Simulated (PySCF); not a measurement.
Species: Cu(NH3)(CN), CH₃CuN₂ (singlet state).
Structure used (PBE0-D3(BJ)/def2-SVP), in Å, numbered top down from 1:
```
atom  x, y, z in Å
Cu1    0.002    0.004   -0.588
N2    -0.001   -0.014    1.368
H3    -0.188    0.911    1.759
H4     0.894   -0.321    1.752
H5    -0.714   -0.642    1.744
C6     0.004    0.024   -2.435
N7     0.003    0.039   -3.600
```

Lines to be assigned: C 1s: 289.78 eV; N 1s: 403.08 (area 1), 408.48 (area 1) eV; Cu 2p3/2: 938.63 eV.

Computed, not measured: delta-SCF UKS SCAN, pcX-2 on the ionised atom (unc-x2c-TZVPall on a metal), pcseg-1 elsewhere, spin-free X2C in PySCF. Isolated species at its PBE0-D3(BJ)/def2-SVP geometry, gas phase. Metal 2p energies of this one-determinant scheme are less reliable than its 1s energies.

Order the nitrogen atoms by N 1s binding energy.

403.08 eV: N7 (nitrogen bonded to C); 408.48 eV: N2 (nitrogen bonded to Cu and 3 H). The listed N 1s values span 5.40 eV, from N7 (bonded to C) to N2 (bonded to 3 H and Cu).

Bonded neighbours of each site: Cu1: N and C; N2: 3 H and Cu; C6: N and Cu; N7: C.

Which photon energy gives electrons from C 1s of C6 a kinetic energy of 50 eV, and what is their de Broglie wavelength?

hν = 289.78 + 50 = 339.78 eV, recoil neglected; λ = 12.264 Å/√(E/eV) = 1.73 Å.

The 2p values add to the ΔSCF energy of one spin-free hole a correction within the shell (spin–orbit coupling, ligand field). 2p1/2 minus 2p3/2 (ligand field included): Cu 20.65 eV. Satellites of the metal's 2p lines aren't described.

The PySCF run behind this (7 atoms in its input) took 20 s on one thread (processor not recorded).
